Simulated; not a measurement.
Values are calculated unless marked as measured or tabulated.
Species: Np74+. Configuration: [Ar] 3d1.

Level of theory: scalar-relativistic Kohn-Sham, BLYP, spin-polarised, spherical densities, finite nucleus; open shells are filled with parallel spins first (spin-orbit coupling, left out, can overturn this in heavy ions); Fermi nuclear charge, rms radius 5.7436 fm (a radial shooting solver on a logarithmic mesh with Libxc functionals).

Energy parts (eV):
part                       energy
total                  -603267.76
kinetic                 739521.66
electron-nucleus      -1393906.31
Hartree                  57891.42
exchange-correlation     -6774.53

Orbitals (lengths in bohr, moments of r in powers of bohr; r(90%) holds 90 % of the orbital's charge):
orbital  occ.  eigenvalue (eV)      <r^2>  r(90%)
1s up       1        -125347.2  0.0002539  0.0249
1s down     1        -125347.1  0.0002539  0.0249
2s up       1        -28510.56   0.003734  0.0874
2s down     1        -28503.26   0.003733  0.0874
2p up       3        -24689.82   0.003336  0.0853
2p down     3        -24683.55   0.003334  0.0852
3s up       1        -11110.59    0.02180   0.202
3s down     1        -11101.09    0.02182   0.202
3p up       3        -10018.16    0.02270   0.208
3p down     3        -10008.91    0.02272   0.208
3d up       1        -9245.467    0.01806   0.191
3d down     0        -9233.722    0.01808   0.191

The highest occupied level is 3d up at -9245.5 eV. Summed over all electrons, <r^2> = 0.2259 bohr^2, which gives a Langevin (diamagnetic) susceptibility term of -0.179 x 10^-6 cm^3/mol. The spin density at the nucleus is -79.5 e/bohr^3 (1s -12.2, 2s -243.0, 3s 175.6). The electron density at the nucleus is 7.433e+06 e/bohr^3 (large components only). Spin moment in Bohr magnetons: 1. The density falls to 0.001 e/bohr^3 at r = 0.46 bohr. For comparison, the ionisation energy in NIST's Atomic Spectra Database is 9450 eV (theoretical). In exact Kohn-Sham theory the highest level is minus the ionisation energy; the functional's error, spin-orbit coupling or QED terms that a run lacks, the filling of open shells and the uncertainty of a tabulated value can all part the two.

The run behind this needed 0.13 s on one thread (processor not recorded).
